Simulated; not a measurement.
Ta52+, 21 electrons, occupied as [Ar] 3d2 4s1 (not the ground configuration). Calculated with a radial shooting solver on a logarithmic mesh with Libxc functionals: scalar-relativistic Kohn-Sham, r2SCAN, spin-polarised, spherical densities, finite nucleus; open shells are filled with parallel spins first (spin-orbit coupling, left out, can overturn this in heavy ions); meta-GGA in the generalised Kohn-Sham scheme; Fermi nuclear charge, rms radius 5.3507 fm.

Normalised radial functions P(r) = r R(r), r in bohr:

| r | 2p down | 3s down |
|---|---|---|
| 0.001572 | 0.0372 | 0.4487 |
| 0.001999 | 0.0555 | 0.5301 |
| 0.002521 | 0.0818 | 0.6167 |
| 0.003179 | 0.1202 | 0.7082 |
| 0.004042 | 0.1786 | 0.8027 |
| 0.005097 | 0.2607 | 0.8853 |
| 0.006479 | 0.3827 | 0.9480 |
| 0.008171 | 0.5493 | 0.9682 |
| 0.01039 | 0.7874 | 0.9221 |
| 0.0131 | 1.0957 | 0.7855 |
| 0.01665 | 1.5053 | 0.5224 |
| 0.021 | 1.9858 | 0.1378 |
| 0.0267 | 2.5415 | -0.3766 |
| 0.03367 | 3.0719 | -0.9180 |
| 0.0428 | 3.5048 | -1.3825 |
| 0.05398 | 3.6811 | -1.5481 |
| 0.06808 | 3.5094 | -1.2486 |
| 0.08654 | 2.9387 | -0.3742 |
| 0.1091 | 2.1198 | 0.8488 |
| 0.1387 | 1.2368 | 2.0421 |
| 0.175 | 0.5784 | 2.6012 |
| 0.2224 | 0.1922 | 2.3197 |
| 0.2805 | 0.0451 | 1.4944 |
| 0.3566 | 0.0061 | 0.6511 |
| 0.4497 | 0.0005 | 0.1896 |
| 0.5717 | 0.0000 | 0.0306 |
| 0.721 | 0.0000 | 0.0027 |
| 0.9166 | 0.0000 | 0.0001 |
| 1.156 | 0.0000 | 0.0000 |

2p down: eigenvalue -13617.7 eV, 0 radial nodes, <r> = 0.0699 bohr, 90 % of the charge inside 0.114 bohr. 3s down: eigenvalue -5671.8 eV, 2 radial nodes at r = 0.0225, 0.0933 bohr, <r> = 0.193 bohr, 90 % of the charge inside 0.281 bohr.

The calculation behind this took 0.19 s of wall time on one thread of Arm Neoverse N1. The host was shared with other jobs.
